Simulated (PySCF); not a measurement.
Computational details: NMR shieldings at PBE0/pcSseg-1/GIAO, geometry from GFN2-xTB, in PySCF 2.14.0 with density-fitted response routines (fast rotation and ring inversion assumed for equivalent nuclei, non-relativistic Hamiltonian, isolated molecule, a single conformation).

Shifts are taken against calculated references (same method and geometry level): ¹H (31.72 ppm), ¹³C (186.93 ppm) vs TMS. Shifts are as computed. Against solution values, carbons near 30 ppm lie about +3 ppm off and those near 130 ppm about +5 ppm. Of 1211 compounds with measured shifts, 218 miss one by over three times the rms of a fit or turn the order of signals round; such compounds aren't used in these exercises. OH and NH positions are gas-phase values without hydrogen bonding to other molecules.

Task: Order these molecules by the shift of their most deshielded carbon-bound hydrogen, lowest δ first.
A. C=CC(=O)CC
B. C#Cc1cpccc1C
C. C[C@H]1[SiH2][Si@H]([SiH3])[SiH2]1
D. COC(=O)c1[nH]ccp1

Result: C (1.68 ppm, hydrogen on an sp3 CH bonded to 2 Si), A (6.97 ppm, hydrogen on a β carbon of a C=C–C=O unit), D (7.66 ppm, hydrogen on an aromatic CH next to a ring nitrogen), B (9.52 ppm, hydrogen on an aromatic CH).

Task: Order these molecules by the shift of their most shielded carbon-bound hydrogen, lowest δ first.
A. Cc1ccc(C#P)cc1
B. COC(=O)c1[nH]ccp1
C. C[C@H]1[SiH2][Si@H]([SiH3])[SiH2]1

Result: C (1.40 ppm, hydrogen on a methyl carbon), A (2.50 ppm, hydrogen on a methyl carbon on an aromatic ring), B (4.07 ppm, hydrogen on a methyl carbon bonded to O).

Task: How many ¹³C and ¹H signals does each give (equivalence by symmetry and fast rotation, but not about amide C–N or C=N bonds)? `C[C@H]1[SiH2][Si@H]([SiH3])[SiH2]1`, `C#Cc1cpccc1C`, `C=CC(=O)CC`, `COC(=O)c1[nH]ccp1`, `Cc1ccc(C#P)cc1`

Result: C[C@H]1[SiH2][Si@H]([SiH3])[SiH2]1: 2 C, 6 H; C#Cc1cpccc1C: 8 C, 5 H; C=CC(=O)CC: 5 C, 5 H; COC(=O)c1[nH]ccp1: 5 C, 4 H; Cc1ccc(C#P)cc1: 6 C, 3 H.

Time and hardware: 5 timed runs behind this (PBE0/pcSseg-1 NMR shielding; inputs of 14 to 18 atoms) took 12 to 72 s of wall time each (median 28 s), on one thread of Arm Neoverse V2 or Intel Xeon at 2.7 GHz (where recorded). Some hosts were shared with other jobs.
